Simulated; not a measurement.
Values are calculated unless marked as measured or tabulated.
Th44+, configuration [Kr] 4d10.

Level of theory: scalar-relativistic Kohn-Sham, BLYP, spin-polarised, spherical densities, finite nucleus; Fermi nuclear charge, rms radius 5.7848 fm (a radial shooting solver on a logarithmic mesh with Libxc functionals).

Energy parts (eV):
part                       energy
total                  -686067.97
kinetic                 804140.13
electron-nucleus      -1636646.03
Hartree                 156613.32
exchange-correlation    -10175.40

Orbitals (lengths in bohr, moments of r in powers of bohr; r(90%) holds 90 % of the orbital's charge):
orbital  occ.  eigenvalue (eV)  r(90%)       <r^4>      <r>  <1/r>
1s          2        -111878.8  0.0261   2.202e-07  0.01410  117.9
2s          2        -22348.46  0.0924  0.00003048  0.05924  27.78
2p          6        -19035.17  0.0897  0.00002714  0.05487  23.48
3s          2        -7051.608   0.223    0.001045   0.1519  10.33
3p          6        -6122.217   0.232    0.001210   0.1552  9.119
3d         10        -5297.021   0.217   0.0009181   0.1408  8.473
4s          2        -3033.529   0.443     0.01683   0.3123  4.820
4p          6        -2702.744   0.470     0.02108   0.3284  4.347
4d         10        -2378.833   0.480     0.02254   0.3291  4.031

The highest occupied level is 4d at -2378.8 eV. Summed over all electrons, <r^2> = 2.673 bohr^2, which gives a Langevin (diamagnetic) susceptibility term of -2.12 x 10^-6 cm^3/mol. The density falls to 0.001 e/bohr^3 at r = 0.94 bohr.

Timing: the calculation behind this took 0.21 s on one thread (processor not recorded).
